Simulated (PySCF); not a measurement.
Family: adamantane-like sesquioxide and sesquichalcogenide cages. Isolated molecules, 0 K electronic values unless said otherwise. Each species was relaxed from one start; no search for lower structures was made at this level. Multiplicities of some members were assumed. In the def2 sets, heavy atoms carry core potentials.

Level of theory: B3LYP-D3(BJ)/def2-SVP (PySCF). B3LYP has the VWN-RPA correlation part, as in Gaussian. Delta-SCF ions had no search for a lower state. 

```
species  dipole moment (D)  HOMO (eV)  HOMO–LUMO gap (eV)  vertical ionisation energy (Delta-SCF) (eV)
-------  -----------------  ---------  ------------------  -------------------------------------------
Sb4O6                 0.00        [?]                5.61                                         9.02
Bi4O6                  [?]      -6.90                5.43                                         8.58
In4O6                 0.00      -7.37                 [?]                                            –
Ga4O6                 0.00      -7.90                3.26                                         9.89
Al4O6                 0.00      -7.62                4.33                                         9.69
B4O6                   [?]      -8.70                 [?]                                          [?]
P4O6                  0.00        [?]                6.45                                        10.01
Sb4S6                 0.00      -7.01                4.12                                         8.55
As4Se6                0.00        [?]                3.88                                            –
Sc4O6                  [?]      -6.18                4.72                                         8.12
Y4O6                  0.00        [?]                4.28                                            –
```

Question: Complete the blanks.

Answer: 
- Sb4O6, HOMO (eV): -7.28
- Bi4O6, dipole moment (D): 0.00
- In4O6, HOMO–LUMO gap (eV): 2.45
- B4O6, dipole moment (D): 0.00
- B4O6, HOMO–LUMO gap (eV): 4.98
- B4O6, vertical ionisation energy (Delta-SCF) (eV): 11.19
- P4O6, HOMO (eV): -7.97
- As4Se6, HOMO (eV): -6.72
- Sc4O6, dipole moment (D): 0.00
- Y4O6, HOMO (eV): -5.74
